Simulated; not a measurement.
`CCB(F)CC` → `CCB(C)F` + `[CH2]` (triplet) at 400 K and 1 bar (formal loss of a carbene).

Calculated with an electronic-structure code (gas phase, PBE0-D4/def2-TZVP geometries, no zero-point term in ΔE). CCSD(T)/CBS is the MP2 limit (def2-TZVPP, def2-QZVPP) plus CCSD(T) − MP2 in def2-TZVPP, frozen cores. This one scheme is used for every species. Triplets are unrestricted, without spin–orbit coupling. Each species was taken in one conformer, which may not be the lowest.

```csv
species,CCSD(T)/CBS energy (Eh),H − E (kJ/mol),S (J/(mol·K))
`CCB(F)CC`,-282.89838,399.5,413.0
`CCB(C)F`,-243.64137,317.8,385.4
`[CH2]` (triplet),-39.09499,59.0,205.7
```

H − E and S are ideal-gas, rigid-rotor, harmonic terms from PBE0-D4/def2-TZVP, for one conformer and one mirror image of each species, with the whole ground term of open shells counted as degenerate. 1 Eh = 2625.50 kJ/mol, R = 8.31446 J/(mol·K).

Question: By hand: ΔE, ΔH, ΔS and ΔG.

Answer: ΔE = (-243.64137) + (-39.09499) − (-282.89838) = 0.16202 Eh = 425.4 kJ/mol. Δ(H − E) = 317.8 + 59.0 − 399.5 = -22.7, so ΔH = 402.7 kJ/mol. ΔS = 385.4 + 205.7 − 413.0 = 178.1 J/(mol·K). ΔG = 402.7 − 400 × (178.1)/1000 = 331.5 kJ/mol.

Question: By hand: the equilibrium constant, and the temperature at which ΔG would vanish if ΔH and ΔS stayed fixed.

Answer: log₁₀ K = −ΔG/(RT ln 10) = -43.3. ΔG = 0 at ΔH/ΔS = 2261 K.

The number of gas molecules changes by +1, which sets the sign of ΔS. A doubt of 5 kJ/mol in ΔE shifts log₁₀ K by 0.7 here. Other conformers and mirror images would add mixing entropy, several J/(mol·K) or more a flexible species. Modes under 60 cm⁻¹, often nearly free rotors, make the harmonic entropy too high. A triplet takes part, so the spin changes. These are equilibria of isolated gas molecules and say nothing of rates. Largest T1 diagnostic: 0.011 (customary marks: 0.02 for closed shells, 0.045 for open ones).

Wall-clock times of runs on species here (3 to 16 atoms): PBE0-D4/def2-TZVPP single point (3 runs), 0.5 to 3.3 s each on 2 to 4 threads; MP2/def2-QZVPP single point (2 runs), 17 to 30 s each on 4 threads; PBE0-D4/def2-TZVP relaxation (3 runs), 2.4 s to 2.6 min each on 2 to 4 threads; PBE0-D4/def2-TZVP vibrational analysis (3 runs), 1.9 s to 3.4 min each on 2 to 4 threads. They ran on various AMD EPYC and Intel Xeon processors. The hosts were shared, so the times are rough. The program was a development build.
